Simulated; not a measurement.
A set of 12 reactions (ligand exchange), with CCSD(T)/CBS values in kJ/mol:

```tsv
reaction	ΔE
`C=[C]([AlH2])[SiH2]O` + `CN[SiH2]F` → `CN([SiH2]O)[SiH2]F` + `C=[CH][AlH2]`	-60.5
`[NH2][Al]([OH])[SiH2]Cl` + H₂S → `[NH2][Al]([OH])[SH]` + `[SiH3]Cl`	-103.3
`C#C[Si](F)(F)F` + NH₃ → `N[Si](F)(F)F` + `C#C`	-34.2
`C[Se][Ti]([F])([N](C)C)[N](C)C` + NH₃ → `C[N](C)[Ti]([NH2])([F])[N](C)C` + `C[SeH]`	57.3
`CSB(C)O` + HBr → `CSB(C)Br` + H₂O	25.5
`F[C](F)(F)[GeH3]` + `O[Si](F)(Cl)Cl` → `F[Si](Cl)(Cl)[O][GeH3]` + `FC(F)F`	-85.6
`B[Si](O)(F)[SiH3]` + CH₃OH → `B[Si](O)(F)OC` + SiH₄	-135.4
`ClC[SiH2][SnH3]` + HCl → `Cl[SiH2][SnH3]` + `CCl`	-96.0
`[OH][Ge][O][SiH3]` + `NC(O)(F)F` → `OC(F)(F)N[SiH3]` + `[OH][Ge][OH]`	59.9
`O[SiH2][SiH](O)Cl` + H₂S → `O[SiH2][SiH](S)Cl` + H₂O	28.1
`C=[C]([AlH2])[SnH3]` + `OCS[SiH3]` → `[AlH2][O]CS[SiH3]` + `C=[CH][SnH3]`	-145.4
`[BH2][Zn][F]` + CH₃OH → `C[O][Zn][F]` + BH₃	-20.6
```

Calculated with an electronic-structure code (gas phase, PBE0-D4/def2-TZVP geometries, no zero-point term in ΔE). CCSD(T)/CBS adds triple-zeta CCSD(T) − MP2 to the extrapolated MP2 energy (def2 sets, frozen cores). This one scheme is used for every species. Functionals use def2-TZVPP. def2 core potentials past Kr. For Br, Ge, Se, Sn, Ti outer-core shells are correlated without core-valence functions, which leaves a few kJ/mol of doubt a bond. Scalar relativity is left out up to krypton. One conformer a species, not always the lowest. Close contacts that the SMILES don't draw, and that count in the energies: S···Al 2.50 Å in `[AlH2][O]CS[SiH3]`.

(1) Give the mean, mean absolute and largest difference (level minus CCSD(T)/CBS, kJ/mol) for: r2SCAN-D4, PBE0-D4, ωB97X-V, B2PLYP, PBE, r2SCAN, HF/def2-TZVPP, MP2/def2-TZVPP, SCS-MP2/def2-TZVPP, HF/def2-QZVPP, MP2/def2-QZVPP, HF/CBS(def2), MP2/CBS(def2), CCSD/CBS(def2). (An estimate is asked.)

The largest T1 diagnostic in the set is 0.022, for `C[N](C)[Ti]([NH2])([F])[N](C)C` (customary mark 0.02).

CCSD(T)/CBS is a level of theory with its own doubt, and the functionals carry their triple-zeta basis error, so these figures describe this set and don't rank the functionals.

## Answers

(1) The program gave:
```csv
level,mean,mean absolute,largest
r2SCAN-D4,1.2,4.3,-8.6
PBE0-D4,3.6,6.3,17.2
ωB97X-V,0.3,4.6,-14.8
B2PLYP,0.6,3.8,10.9
PBE,6.9,11.0,26.7
r2SCAN,1.3,4.9,9.1
HF/def2-TZVPP,-5.7,16.8,-29.1
MP2/def2-TZVPP,-1.6,4.6,13.2
SCS-MP2/def2-TZVPP,-1.9,5.3,-12.2
HF/def2-QZVPP,-6.4,17.8,-29.5
MP2/def2-QZVPP,-2.2,5.0,14.8
HF/CBS(def2),-6.5,17.9,-29.6
MP2/CBS(def2),-2.2,5.1,16.4
CCSD/CBS(def2),-1.0,2.7,-9.4
```

Wall-clock times of runs on species here (2 to 25 atoms): PBE0-D4/def2-TZVPP single point (44 runs), 0.2 to 9.6 s each on 2 to 11 threads, plus one NVIDIA H100 GPU for 4 of the runs; wB97X-V/def2-TZVPP single point (44 runs), 0.45 s to 1.7 min each on 2 to 11 threads, plus one NVIDIA H100 GPU for 4 of the runs; PBE0-D4/def2-TZVP relaxation (44 runs), 0.6 s to 6.3 min each on 2 to 11 threads, plus one NVIDIA H100 GPU for 4 of the runs; CCSD(T)/def2-TZVPP single point (42 runs), 0.25 s to 5.5 min each on 2 to 11 threads, plus one NVIDIA H100 GPU for 6 of the runs. They ran on various AMD EPYC, Arm Neoverse and Intel Xeon processors (where recorded). Some hosts and some GPUs were shared, so the times are rough. The program was a development build.
